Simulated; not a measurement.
A set of 12 reactions (ligand exchange), with CCSD(T)/CBS values in kJ/mol:

| reaction | ΔE |
| --- | --- |
| `O[SiH](F)[SiH3]` + `[OH][GeH3]` → `O[SiH](F)[O][GeH3]` + SiH₄ | -156.1 |
| `O=C=[N][Al]([F])[F]` + `OCC(F)(F)F` → `[F][Al]([F])[O]CC(F)(F)F` + `N=C=O` | -6.9 |
| `CC[O][Al]([F])[F]` + `BS` → `B[S][Al]([F])[F]` + `CCO` | 20.5 |
| `C[CH]([AlH2])[GeH3]` + H₂Te → `[GeH3][TeH]` + `C[CH2][AlH2]` | -67.4 |
| `O=C(O)C[SiH3]` + `[NH2][Sn][OH]` → `[NH2][Sn][O][SiH3]` + `CC(=O)O` | -118.0 |
| `FB(F)Cl` + `C[SeH]` → `C[Se]B(F)Cl` + H–F | 66.5 |
| `NC(O)(F)O[SiH3]` + `COB(C)O` → `COB(C)O[SiH3]` + `NC(O)(O)F` | -6.7 |
| `CO[SiH](C)O[Si](O)(O)O` + H–F → `CO[SiH](C)F` + `O[Si](O)(O)O` | -25.1 |
| `O[Si](F)(Cl)O[SiH3]` + `CN[SiH2]F` → `CN([SiH3])[SiH2]F` + `O[Si](O)(F)Cl` | 52.5 |
| `COB(F)Br` + NH₃ → `COB(N)F` + HBr | -25.7 |
| `[F][GeH]([F])[SeH]` + CH₃OH → `C[O][GeH]([F])[SeH]` + H–F | 15.3 |
| `C[B](F)[AlH2]` + `[SH][SnH3]` → `[AlH2][S][SnH3]` + `CBF` | -178.7 |

Gas-phase electronic energies from the program, PBE0-D4/def2-TZVP geometries. CCSD(T)/CBS is the MP2 limit (def2-TZVPP, def2-QZVPP) plus CCSD(T) − MP2 in def2-TZVPP, frozen cores. This one scheme is used for every species. DFT in def2-TZVPP. B3LYP here is the variant with VWN-RPA as its local correlation; programs differ in this. Elements past krypton have def2 core potentials. For Br, Ge, Se, Sn, Te outer-core shells are correlated without core-valence functions, which leaves a few kJ/mol of doubt a bond. Scalar relativity is left out up to krypton. Each species was taken in one conformer, which may not be the lowest. Close contacts that the SMILES don't draw, and that count in the energies: F···Al 2.03 Å in `[F][Al]([F])[O]CC(F)(F)F`; H···Al 1.92 Å in `B[S][Al]([F])[F]`.

(1) Give the mean, mean absolute and largest difference (level minus CCSD(T)/CBS, kJ/mol) for: r2SCAN-D4, PBE0-D4, B3LYP-D4, ωB97M-V, PBE, r2SCAN, PBE0, B3LYP, SCS-MP2/def2-TZVPP, CCSD(T)/def2-TZVPP, HF/def2-QZVPP, MP2/def2-QZVPP, HF/CBS(def2), MP2/CBS(def2). (Estimate.)

The largest T1 diagnostic in the set is 0.018, for `N=C=O` (customary mark 0.02).

CCSD(T)/CBS is a level of theory with its own doubt, and the functionals carry their triple-zeta basis error, so these figures describe this set and don't rank the functionals.

Answers

(1) Computed: 
```csv
level,mean,mean absolute,largest
r2SCAN-D4,0.4,4.3,10.0
PBE0-D4,2.1,5.6,17.5
B3LYP-D4,2.8,5.9,15.6
ωB97M-V,1.3,4.2,13.1
PBE,4.0,10.1,30.7
r2SCAN,0.4,5.1,11.8
PBE0,2.6,8.3,19.3
B3LYP,4.0,11.0,22.5
SCS-MP2/def2-TZVPP,0.5,4.5,-10.6
CCSD(T)/def2-TZVPP,1.4,2.6,7.7
HF/def2-QZVPP,3.4,20.3,44.3
MP2/def2-QZVPP,-2.0,3.5,-11.1
HF/CBS(def2),3.4,20.4,44.4
MP2/CBS(def2),-2.6,4.2,-12.8
```

Wall-clock times of runs on species here (2 to 19 atoms): PBE0-D4/def2-TZVPP single point (46 runs), 0.15 to 17 s each on 2 to 6 threads, plus one NVIDIA H100 GPU for 4 of the runs; B97M-V/def2-TZVPP single point (37 runs), 0.45 to 21 s each on 2 to 6 threads, plus one NVIDIA H100 GPU for 2 of the runs; MP2/def2-QZVPP single point (32 runs), 2.7 to 43 s each on 2 to 6 threads, plus one NVIDIA H100 GPU for 5 of the runs; PBE0-D4/def2-TZVP vibrational analysis (35 runs), 1.2 s to 5 min each on 2 to 4 threads. They ran on various AMD EPYC, Arm Neoverse and Intel Xeon processors (where recorded). Some hosts and some GPUs were shared, and the program was a development build.
